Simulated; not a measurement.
Ac18+, configuration [Xe] 4f14 5d1 6s2 (not the ground configuration).

Calculated with a radial shooting solver on a logarithmic mesh with Libxc functionals: scalar-relativistic Kohn-Sham, PBEsol, spin-polarised, spherical densities, finite nucleus; open shells are filled with parallel spins first (spin-orbit coupling, left out, can overturn this in heavy ions); Fermi nuclear charge, rms radius 5.6697 fm.

Energy parts (hartree):
| part | energy |
|---|---|
| total | -25568.8110 |
| kinetic | 29665.7782 |
| electron-nucleus | -63383.7069 |
| Hartree | 8572.3171 |
| exchange-correlation | -423.1994 |

Orbitals (lengths in bohr, moments of r in powers of bohr; r(90%) holds 90 % of the orbital's charge):
orbital  occ.  eigenvalue (hartree)   <1/r>  r(90%)
1s up       1             -3944.932   115.6  0.0265
1s down     1             -3944.932   115.6  0.0265
2s up       1             -740.1223   27.24  0.0939
2s down     1             -740.1134   27.24  0.0939
2p up       3             -624.3174   23.16  0.0909
2p down     3             -624.3098   23.16  0.0909
3s up       1             -195.0922   10.07   0.228
3s down     1             -195.0880   10.07   0.228
3p up       3             -162.6334   8.913   0.237
3p down     3             -162.6289   8.913   0.237
3d up       5             -132.9654   8.303   0.223
3d down     5             -132.9585   8.303   0.223
4s up       1             -58.75985   4.394   0.482
4s down     1             -58.75146   4.393   0.482
4p up       3             -48.09813   3.900   0.521
4p down     3             -48.08990   3.900   0.521
4d up       5             -36.86386   3.529   0.554
4d down     5             -36.85398   3.530   0.554
4f up       7             -24.78075   3.192   0.578
4f down     7             -24.76963   3.193   0.577
5s up       1             -22.57184   2.039   0.960
5s down     1             -22.52306   2.041   0.960
5p up       3             -19.06760   1.812    1.06
5p down     3             -19.01227   1.813    1.06
5d up       1             -15.11656   1.588    1.19
5d down     0             -15.05913   1.588    1.19
6s up       1             -11.66347   1.123    1.69
6s down     1             -11.63481   1.119    1.69
6p up       0             -10.24020   1.017    1.85
6p down     0             -10.21870   1.014    1.85
7s up       0              -7.16430  0.7134    2.64
7s down     0              -7.15329  0.7123    2.64

The highest occupied level is 6s down at -316.60 eV. The configuration is held as typed, so some empty levels lie below it. The electron density at the nucleus is 5.306e+06 e/bohr^3 (large components only). Summed over all electrons, <r^2> = 14.49 bohr^2, which gives a Langevin (diamagnetic) susceptibility term of -11.5 x 10^-6 cm^3/mol.

Timing: the calculation behind this took 0.22 s on one thread (processor not recorded).
